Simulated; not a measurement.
`C[SiH2][SiH](N)Cl` → `C[SiH2]N` + `[SiH]Cl`  (silylene formation by 1,1-elimination)

Gas-phase electronic energies from the program, PBE0-D4/def2-TZVP geometries. CCSD(T)/CBS adds triple-zeta CCSD(T) − MP2 to the extrapolated MP2 energy (def2 sets, frozen cores). This one scheme is used for every species. DFT in def2-TZVPP. HSE06 is defined as in plane-wave codes. Each species was taken in one conformer, which may not be the lowest.

`C[SiH2][SiH](N)Cl`:

Z-matrix (Å, degrees):
```
C
Si 1 1.873
H 1 1.092 2 110.9
H 1 1.092 2 110.2 3 120.3
H 1 1.092 2 110.8 3 -120.2
Si 2 2.338 1 111.3 3 -177.0
H 2 1.490 1 111.1 3 61.0
H 2 1.493 1 110.7 3 -58.2
Cl 6 2.092 2 105.7 1 41.6
N 6 1.706 2 110.0 1 165.6
H 6 1.484 2 115.6 1 -73.2
H 10 1.007 6 120.3 2 -45.1
H 10 1.008 6 120.7 2 168.2
```

`C[SiH2]N`:

```xyz
10

C     1.067    0.697   -0.578
Si   -0.631   -0.033   -0.283
N    -0.823   -0.966    1.150
H     1.081    1.269   -1.511
H     1.826   -0.085   -0.651
H     1.353    1.371    0.234
H    -0.963   -0.925   -1.428
H    -1.615    1.081   -0.208
H    -0.423   -1.888    1.222
H    -0.871   -0.521    2.052
```

`[SiH]Cl`:

Z-matrix (Å, degrees):
```
Si
Cl 1 2.077
H 1 1.529 2 94.7
```

```
         level  ΔE (kJ/mol)
   LDA (SPW92)        240.8
     r2SCAN-D4        230.1
       ωB97M-V        200.3
        revPBE        192.1
          PBE0        217.6
         HSE06        217.6
 CCSD/def2-SVP        194.4
CCSD/CBS(def2)        205.9
```

(1) What does CCSD(T)/CBS give? (Estimate.)

(2) What do rigid-rotor, harmonic-oscillator terms from PBE0-D4/def2-TZVP frequencies (298.15 K, 1 bar) make of the CCSD(T)/CBS value? (Estimate.)

Largest T1 diagnostic among the species: 0.013.

Results:

(1) Computed: +210.1 kJ/mol. The listed levels differ from it by 30.7, 20.0, -9.8, -18.0, 7.5, 7.5, -15.7, -4.2 kJ/mol.

(2) The program gave: ΔZPE = -11.3 kJ/mol, ΔH = +200.9 kJ/mol, ΔS = 162 J/(mol·K), ΔG = +152.6 kJ/mol. Modes under 50 cm⁻¹ make the entropy rough.

From BLYP to BHLYP (50 % exact exchange), in def2-TZVPP and without D4, ΔE moves by +26.6 kJ/mol. Leaving LDA and LC-ωPBE aside and taking each functional with its dispersion term where it has one, the values, not all of them listed here, spread over 37.7 kJ/mol, from BLYP-D4 to r2SCAN0-D4. LDA lies +33.2 kJ/mol from PBE without D4. The D4 term adds +19.3 kJ/mol with B3LYP and +10.9 kJ/mol with PBE0; it sums over pairs of atoms, weighted by their polarisabilities, and B3LYP, whose exchange is more repulsive, gets the larger term.

CCSD(T)/CBS has its own doubt, a few kJ/mol and more with outer-core shells, so smaller differences from it don't rank the levels.

B3LYP here is the variant with VWN-RPA as its local correlation; programs differ in this.

Wall-clock times of runs on species here (3 to 13 atoms): CCSD(T)/def2-SVP single point (3 runs), 0.55 to 6 s each; PBE0-D4/def2-TZVPP single point (3 runs), 0.91 to 6.5 s each; r2SCAN0-D4/def2-TZVPP single point (3 runs), 2.3 to 6.5 s each; B97M-V/def2-TZVPP single point (3 runs), 3.1 to 10 s each; PBE0-D4/def2-TZVP relaxation (3 runs), 5.5 to 45 s each; PBE0-D4/def2-TZVP vibrational analysis (3 runs), 11 s to 3.4 min each. They ran on 2 to 4 threads of AMD EPYC 7B13 (where recorded). Some hosts were shared with other jobs. The program was a development build.
